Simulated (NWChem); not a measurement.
```json
[
 {"": "A", "SMILES": "[Be]([Br])[SH]", "formula": "BeHSBr", "geometry optimised at": "PBE0/def2-SVP"},
 {"": "B", "SMILES": "[SH][Cd][Br]", "formula": "CdHSBr", "geometry optimised at": "PBE0/def2-SVP"},
 {"": "C", "SMILES": "[SH][Sr][Br]", "formula": "SrHSBr", "geometry optimised at": "PBE0/def2-SVP"},
 {"": "D", "SMILES": "[F][Pb][SiH3]", "formula": "PbSiH3F, singlet", "geometry optimised at": "PBE0/def2-SVP"}
]
```

Task: Rank by lowest singlet excitation energy, lowest first, as NWChem gives it at PBE0/def2-SVPD, TDA; def2 core potentials past Kr. Flexible species stand in one conformer each, which need not be the lowest.

Result: D (2.18 eV), C (3.26 eV), B (4.28 eV), A (5.43 eV)
